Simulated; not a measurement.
Question: Coulomb parameter of the 4f shell of the lanthanum ion La+ in the model configuration [Xe] 4f1 5d1, as a second difference U = [E(n + 0.25) + E(n - 0.25) - 2 E(n)] / (0.25)^2 with all orbitals relaxed. "Bare": the charge of the atom changes with n. "Screened": the 5d shell takes up the change at fixed total charge, which measures U(4f,4f) + U(5d,5d) - 2 U(4f,5d). Method: Dirac Kohn-Sham, PBE, spin-unpolarised, spherical densities, finite nucleus; open shells are shared between the two j in proportion to 2j + 1; Fermi nuclear charge, rms radius 4.855 fm; computed with a radial shooting solver on a logarithmic mesh with Libxc functionals. Estimate both.

Answer: U(bare) = 9.930 eV, U(screened by 5d) = 2.397 eV.

Time and hardware: 5 timed runs behind this needed 0.22 to 0.28 s of wall time each (median 0.23 s), on one thread (processor not recorded).
